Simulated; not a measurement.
Consider the formal hydrolysis of the Si–N bond: `C=N[SiH](C)[SiH3]` + H₂O → `C[SiH](O)[SiH3]` + `C=N`.

Computed with an electronic-structure code on PBE0-D4/def2-TZVP structures; ΔE is electronic, products minus reactants. CCSD(T)/CBS is the MP2 limit (def2-TZVPP, def2-QZVPP) plus CCSD(T) − MP2 in def2-TZVPP, frozen cores. This one scheme is used for every species. Functionals use def2-TZVPP. One conformer a species, not always the lowest.

| level | ΔE (kJ/mol) |
| --- | --- |
| PBE0 | -49.4 |
| MP2/def2-QZVPP | -44.5 |

(1) What does CCSD(T)/CBS give? (Best estimate.)

Largest T1 diagnostic among the species: 0.013.

## Answers

(1) The calculation gave: -47.6 kJ/mol. The listed levels differ from it by -1.8, 3.1 kJ/mol.

In def2-TZVPP, CCSD(T) changes the Hartree–Fock value by +12.6 kJ/mol (the triples alone add +2.7 kJ/mol) and MP2 changes it by +16.7 kJ/mol. The D4 term adds +7.8 kJ/mol with B3LYP and +4.6 kJ/mol with PBE0; it sums over pairs of atoms, weighted by their polarisabilities, and B3LYP, whose exchange is more repulsive, gets the larger term.

B3LYP here is the variant with VWN-RPA as its local correlation; programs differ in this.

CCSD(T)/CBS has its own doubt, a few kJ/mol and more with outer-core shells, so smaller differences from it don't rank the levels.

Wall times of runs on species here (3 to 14 atoms): PBE0-D4/def2-TZVPP single point (4 runs), 0.2 to 7 s each; CCSD(T)/def2-TZVPP single point (4 runs), 0.3 s to 22 min each. They ran on 2 to 4 threads of Arm Neoverse N1 (where recorded). Some hosts were shared, so the times are rough. The program was a development build.
